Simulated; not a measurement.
Basis sets compared for cis-Pt(CN)2(PF3)2 (P₂PtC₂N₂F₆). The state is a singlet with charge 0. Geometry PBE-D4/def2-SVP. The program on 6 threads of Intel Xeon on a shared host; times are rough, and most runs start from earlier orbitals.

```
atom   x (Å)   y (Å)   z (Å)
 Pt1  -0.295   0.362   0.277
  C2  -1.172   0.404   2.071
  N3  -1.671   0.380   3.136
  C4  -0.961   2.213  -0.070
  N5  -1.330   3.302  -0.320
  P6   0.623   0.522  -1.797
  F7  -0.375   0.795  -2.998
  F8   1.436  -0.716  -2.382
  F9   1.677   1.684  -2.024
 P10   0.362  -1.731   0.873
 F11   1.238  -1.857   2.188
 F12   1.254  -2.580  -0.139
 F13  -0.786  -2.779   1.184
```

In the def2 sets Pt takes a core potential; there is no spin–orbit coupling.

Binding counts from free atoms (Pt triplet, C triplet, N quartet, P quartet, F doublet) in the same basis, without a counterpoise term.

```csv
level,functions,energy (Eh),HOMO (eV),LUMO (eV),binding per atom (eV),wall time
PBE-D4/def2-SVP,208,-1585.2116,-7.80,-3.65,4.74,4.2 s
PBE0-D4/def2-SVP,208,-1585.1781,-9.19,-3.08,4.42,7.5 s
```

Task: Estimate the rows for PBE-D4/def2-TZVP, PBE0-D4/def2-TZVP.

Result: 
| level | functions | energy (Eh) | HOMO (eV) | LUMO (eV) | binding per atom (eV) | wall time |
| --- | --- | --- | --- | --- | --- | --- |
| PBE-D4/def2-TZVP | 424 | -1586.4806 | -7.95 | -4.05 | 4.82 | 11 s |
| PBE0-D4/def2-TZVP | 424 | -1586.4465 | -9.24 | -3.40 | 4.53 | 32 s |
